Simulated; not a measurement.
Gas-phase electronic energies from the program, PBE0-D4/def2-TZVP geometries. CBS: MP2 limit from def2 TZ/QZ plus the TZ coupled-cluster correction, frozen cores. DFT in def2-TZVPP. HSE06 is defined as in plane-wave codes. For Ga outer-core shells are correlated without core-valence functions, which leaves a few kJ/mol of doubt a bond. Scalar relativity is left out up to krypton. One conformer a species, not always the lowest.

Reaction (substitution at a C–Ga bond): `[CH3][GaH][F]` + `O[SiH2]F` → `CO[SiH2]F` + `[F][GaH2]`

```csv
level,ΔE (kJ/mol),difference from CCSD(T)/CBS
LDA (SPW92),93.7,-7.6
r2SCAN0-D4,96.1,-5.2
BHLYP-D4,87.4,-13.9
CAM-B3LYP-D4,87.4,-13.9
ωB97X-V,88.3,-13.0
PBE,94.5,-6.8
revPBE,94.3,-7.0
HSE06,95.2,-6.1
BHLYP,87.8,-13.5
CAM-B3LYP,88.2,-13.1
HF/def2-SVP,68.0,-33.3
MP2/def2-SVP,86.2,-15.1
CCSD(T)/def2-TZVPP,96.1,-5.2
HF/CBS(def2),76.9,-24.4
MP2/CBS(def2),109.3,8.0
CCSD/CBS(def2),100.1,-1.2
CCSD(T)/CBS,101.3,0
```

Largest T1 diagnostic among the species: 0.014.

Leaving LDA and LC-ωPBE aside and taking each functional with its dispersion term where it has one, the values, not all of them listed here, spread over 12.4 kJ/mol, from B97M-V to PBE-QIDH. At CCSD(T), def2-SVP lies −24.5 kJ/mol from the extrapolated value and def2-TZVPP −5.2 kJ/mol.

CCSD(T)/CBS has its own doubt, a few kJ/mol and more with outer-core shells, so smaller differences from it don't rank the levels.

Wall times of runs on species here (4 to 9 atoms): LC-wPBE/def2-TZVPP single point (2 runs), 1.8 to 1.9 s each; BHLYP-D4/def2-TZVPP single point (4 runs), 1.5 to 3.4 s each; wB97X-V/def2-TZVPP single point (4 runs), 3.3 to 9 s each; PBE0-D4/def2-TZVP vibrational analysis (4 runs), 27 s to 2.1 min each. They ran on 2 to 4 threads (processor not recorded). The program was a development build.
